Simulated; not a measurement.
The numbers below are computed, except where a source is named.
Valence configurations of Cm I (all share [Rn]). Code: a radial shooting solver on a logarithmic mesh with Libxc functionals. Model: Dirac Kohn-Sham, PBE, spin-unpolarised, spherical densities, point nucleus; open shells fill j = l - 1/2 first. Energies are relative to 5f7 6d1 7s2; eigenvalues in eV.

valence              E (eV)  e(5f5/2)  e(5f7/2)  e(6d3/2)  e(7p1/2)  e(7s1/2)
5f8 7s2              -2.041    -3.409    -2.125         -         -    -3.908
5f7 6d1 7s2           0.000    -6.893    -5.514    -2.230         -    -4.447
5f8 6d1 7s1           0.616    -2.872    -1.594    -1.045         -    -3.730
5f7 7s2 7p1           1.024    -9.197    -7.808         -    -2.335    -5.537
5f7 6d1.5 7s1.5       1.131    -6.410    -5.034    -1.966         -    -4.270
5f7 6d1 7s1 7p1       2.942    -8.003    -6.621    -3.072    -2.100    -5.107
5f6.5 6d1 7s1.5 7p1   4.174   -10.394    -8.964    -3.868    -2.290    -5.523
5f7 6d3               4.733    -5.356    -3.987    -1.440         -         -
5f6 6d1 7s2 7p1       6.409   -12.952         -    -4.739    -2.492    -5.952
5f5 6d1 7s2 7p2      19.707   -19.557         -    -7.437    -3.353    -7.379

NIST lists [Rn] 5f7 6d1 7s2 as the ground configuration; this level of theory puts 5f8 7s2 lower, by 2.041 eV. The energies are those of spherical spin-averaged densities, not of single terms.

Time and hardware: 10 timed runs behind this needed 0.25 to 0.35 s of wall time each (median 0.26 s), on one thread (processor not recorded).
